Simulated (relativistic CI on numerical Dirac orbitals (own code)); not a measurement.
**Slater and spin-orbit integrals, Bk¹³⁺**

Calculated at this level of theory: Dirac-Coulomb-Breit CI, separate exchange-only KLI orbitals for each configuration, QED by a radiative potential, unscaled Slater integrals (own radial code, finite nucleus).

Slater integrals F^k, G^k are unscaled and averaged over j, outside the closed core [Xe] 4f14 5d10; ζ comes from projecting the Hamiltonian with its Breit term on Σ l·s of the shell.

- 5f²6s²6p²: F^2(5f,5f) = 110900, F^4(5f,5f) = 74548, F^6(5f,5f) = 55588, ζ(5f) = 4708.3, F^2(6p,6p) = 81786, F^2(5f,6p) = 75915, G^2(5f,6p) = 40011, G^4(5f,6p) = 32192, ζ(6p) = 119010 cm⁻¹; <r>(5f) = 0.9263, <r^2>(5f) = 0.9809, <r>(6p) = 1.315, <r^2>(6p) = 1.921 (bohr units).
- 5f⁴6s²: F^2(5f,5f) = 108970, F^4(5f,5f) = 73151, F^6(5f,5f) = 54492, ζ(5f) = 4262.4 cm⁻¹; <r>(5f) = 0.9428, <r^2>(5f) = 1.017 (bohr units).
- 5f6s²6p³: ζ(5f) = 4932.7, F^2(6p,6p) = 82244, F^2(5f,6p) = 76245, G^2(5f,6p) = 39711, G^4(5f,6p) = 32049, ζ(6p) = 121090 cm⁻¹; <r>(5f) = 0.9178, <r^2>(5f) = 0.9628, <r>(6p) = 1.308, <r^2>(6p) = 1.899 (bohr units).

Averages of the first 10 configurations, taken without configuration mixing, which lowers the lowest level and can move excited configurations by several eV; other configurations of the list can lie among them:

```tsv
Configuration	Parity	States	Average energy above the lowest level (eV)
5f²6s²6p²	even	1365	33.8
5f⁴6s²	even	1001	30.1
5f6s²6p³	even	280	38.3
5f³6s²6p	even	2184	31.1
5f²6s6p³	odd	3640	76.2
5f²6s²6p6d	odd	5460	84.1
5f6s6p⁴	odd	420	82.5
6s²6p³6d	odd	200	95.6
5f6s²6p²6d	odd	2100	88.9
6s²6p³7s	odd	40	121.3
```

Cost: the run behind this took 2.9 s (wall time) on one thread of Arm Neoverse V1. The host was shared, so the time is rough.
